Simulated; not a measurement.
C2H6AlBFN. The species carries charge 0 and has multiplicity 1. The bonds changed during the relaxation, so this is another structure than the one it started from.

```xyz
12

N    -0.796    1.325    0.183
C     0.634    0.826    0.388
B     0.337   -0.658    0.922
C     0.434   -1.625   -0.208
F    -0.079   -2.889   -0.217
Al   -0.100    0.110   -1.230
H    -1.433    1.150    0.956
H    -0.839    2.307   -0.067
H     1.284    1.521    0.906
H    -0.275   -0.873    1.937
H     1.340   -1.580   -0.842
H    -0.507    0.387   -2.729
```

(1) List the harmonic frequencies (cm⁻¹, unscaled) at PBE0-D4/def2-TZVP. (Estimate.)

(2) Is this a minimum?

(3) Give the ideal-gas thermochemistry at 298.15 K and 1 bar (rigid rotor, harmonic oscillator; point group C1, symmetry number 1).

(4) Rotational constants (cm⁻¹)?

Answers

(1) The program gave: 128, 244, 303, 350, 415, 438, 486, 506, 525, 664, 686, 746, 787, 863, 886, 950, 962, 1017, 1067, 1112, 1231, 1235, 1394, 1624, 1947, 2549, 2975, 3187, 3459, 3575.

(2) Yes, all 30 modes are real.

(3) Zero-point energy 217.2 kJ/mol; H(298) − E = 237.4 kJ/mol; entropy 334.0 J/(mol·K), of which translation 166.4, rotation 113.3, vibration 54.3; G(298) − E = 137.9 kJ/mol.

(4) 0.1988, 0.06977, 0.05938.

Wall times of runs on this molecule (12 atoms): PBE0-D4/def2-TZVP relaxation, 22 s; PBE0-D4/def2-TZVP vibrational analysis, 2.7 min. They ran on 4 threads (processor not recorded). The program was a development build.
